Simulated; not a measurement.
Reaction (ligand exchange at a Te–C bond): `ClC1([TeH])CO1` + `N[AsH2]` → `N[AsH][TeH]` + `ClC1CO1`

Computed with an electronic-structure code on PBE0-D4/def2-TZVP structures; ΔE is electronic, products minus reactants. CCSD(T)/CBS is the MP2 limit (def2-TZVPP, def2-QZVPP) plus CCSD(T) − MP2 in def2-TZVPP, frozen cores. Elements past krypton have def2 core potentials. For As, Te outer-core shells are correlated without core-valence functions, which leaves a few kJ/mol of doubt a bond. Scalar relativity is left out up to krypton. One conformer a species, not always the lowest.

| species | CCSD(T)/CBS(def2) energy (Eh) |
| --- | --- |
| `ClC1([TeH])CO1` | -880.51700 |
| `N[AsH2]` | -2292.09958 |
| `N[AsH][TeH]` | -2559.85306 |
| `ClC1CO1` | -612.80515 |

Problem. Work out ΔE.

Solution. ΔE = (-2559.85306) + (-612.80515) − (-880.51700) − (-2292.09958) = -0.04163 Eh = -26.1 kcal/mol.

Largest T1 diagnostic among the species: 0.012.

In def2-TZVPP, CCSD(T) changes the Hartree–Fock value by +5.2 kcal/mol (the triples alone add +0.5 kcal/mol) and MP2 changes it by +5.3 kcal/mol. The D4 term adds +1.0 kcal/mol with B3LYP and +0.5 kcal/mol with PBE0; it sums over pairs of atoms, weighted by their polarisabilities, and B3LYP, whose exchange is more repulsive, gets the larger term.

B3LYP here is the variant with VWN-RPA as its local correlation; programs differ in this.

Wall-clock times of runs on species here (6 to 8 atoms): PBE0-D4/def2-TZVPP single point (4 runs), 1.3 to 3.9 s each; PBE0-D4/def2-TZVP vibrational analysis (4 runs), 45 s to 2.2 min each. They ran on 2 to 4 threads of Arm Neoverse V1 or Intel Xeon Platinum 8375C (where recorded). Some hosts were shared, and the program was a development build.
